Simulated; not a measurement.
All-electron atom: the curium ion Cm+ in [Xe] 4f14 5d10 5f7.25 6s1.75 6p6 7s2 (fractional occupations, a model configuration).

Method: Dirac Kohn-Sham, PBE, spin-unpolarised, spherical densities, point nucleus; open shells are shared between the two j in proportion to 2j + 1; computed with a radial shooting solver on a logarithmic mesh with Libxc functionals.

Energy parts (eV):
total: -853505.14
kinetic: 1074940.44
electron-nucleus: -2229534.58
Hartree: 315193.44
exchange-correlation: -14104.45

Orbitals (lengths in bohr, moments of r in powers of bohr; r(max) is where P^2 peaks):
orbital     occ.  eigenvalue (eV)    r(max)   <1/r>      <r>       <r^4>  small-component weight
1s1/2          2        -128650.5  0.007484   133.4  0.01278   1.549e-07                1.41e-01
2s1/2          2        -24429.71   0.04538   34.02  0.05281  0.00002057                3.36e-02
2p1/2          2        -23578.42   0.03200   33.86  0.04253  0.00001163                3.37e-02
2p3/2          4        -18833.77   0.04148   23.94  0.05334  0.00002369                2.79e-02
3s1/2          2        -6258.382    0.1284   12.30   0.1378   0.0007309                1.16e-02
3p1/2          2        -5873.392    0.1186   12.17   0.1292   0.0006159                1.15e-02
3p3/2          4        -4767.746    0.1373   9.546   0.1486    0.001033                9.84e-03
3d3/2          4        -4172.587    0.1053   9.450   0.1278   0.0006462                9.74e-03
3d5/2          6        -3954.136    0.1102   8.946   0.1334   0.0007470                9.33e-03
4s1/2          2        -1642.208    0.2853   5.272   0.2984     0.01452                4.28e-03
4p1/2          2        -1466.948    0.2809   5.152   0.2961     0.01464                4.17e-03
4p3/2          4        -1172.507    0.3167   4.251   0.3337     0.02327                3.52e-03
4d3/2          4        -898.0030    0.3038   4.075   0.3287     0.02380                3.30e-03
4d5/2          6        -844.7289    0.3139   3.898   0.3397     0.02696                3.15e-03
4f5/2          6        -483.3077    0.2643   3.647   0.3250     0.02668                2.81e-03
4f7/2          8        -468.9246    0.2686   3.580   0.3303     0.02832                2.75e-03
5s1/2          2        -379.8154    0.5861   2.368   0.6136      0.2480                1.43e-03
5p1/2          2        -309.7095    0.6006   2.253   0.6353      0.2924                1.33e-03
5p3/2          4        -236.4440    0.6732   1.914   0.7150      0.4694                1.10e-03
5d3/2          4        -134.4909    0.7192   1.694   0.7900      0.7552                8.92e-04
5d5/2          6        -123.5681    0.7424   1.625   0.8176      0.8687                8.41e-04
5f5/2    3.10714         -15.0670    0.9110   1.107    1.206       6.858                4.21e-04
5f7/2    4.14286         -13.6695    0.9293   1.076    1.244       8.015                4.01e-04
6s1/2       1.75         -63.5028     1.234  0.9974    1.346       5.875                3.52e-04
6p1/2          2         -42.7706     1.340  0.8852    1.498       9.442                2.83e-04
6p3/2          4         -30.8007     1.540  0.7403    1.744       17.68                2.08e-04
7s1/2          2         -10.5166     3.077  0.3616    3.477       269.8                5.13e-05

The highest occupied level is 7s1/2 at -10.517 eV. Summed over all electrons, <r^2> = 78.57 bohr^2, which gives a Langevin (diamagnetic) susceptibility term of -62.2 x 10^-6 cm^3/mol. The density falls to 0.001 e/bohr^3 at r = 4.81 bohr.

Time and hardware: the run behind this took 0.22 s on one thread (processor not recorded).
